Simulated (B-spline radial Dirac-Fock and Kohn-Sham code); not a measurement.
Electron momentum distribution of Md⁹³⁺: Compton profiles

System: the Md⁹³⁺ ion, [He] 2s2 2p4.

These are calculated numbers from a B-spline atomic structure program; the model is the impulse approximation on configuration-average Dirac-Fock orbitals. pz is in atomic units of momentum; subshell profiles are per electron, for a selection of subshells; open shells are spread over both j values by their weights.

```tsv
pz	J total	J 1s1/2	J 2s1/2	J 2p1/2	J 2p3/2
10	0.09753	0.00621	0.0182	0.0106	0.0130
15	0.08712	0.00605	0.0140	0.0103	0.0125
20	0.07479	0.00584	0.00991	0.00975	0.0114
30	0.05058	0.00530	0.00394	0.00787	0.00810
40	0.03269	0.00467	0.00137	0.00563	0.00491
60	0.01493	0.00338	0.000548	0.00239	0.00146
100	0.004881	0.00156	0.000405	0.000428	0.000139
```

Task: What is the peak value J(0), and which subshell contributes most to it?

Result: J(0) = 0.1069. The 2s1/2 subshell gives the largest part, 42 %.

Mean momentum ⟨p⟩ by subshell (a.u.): 1s1/2 136, 2s1/2 49.1, 2p1/2 62.8, 2p3/2 47.5.
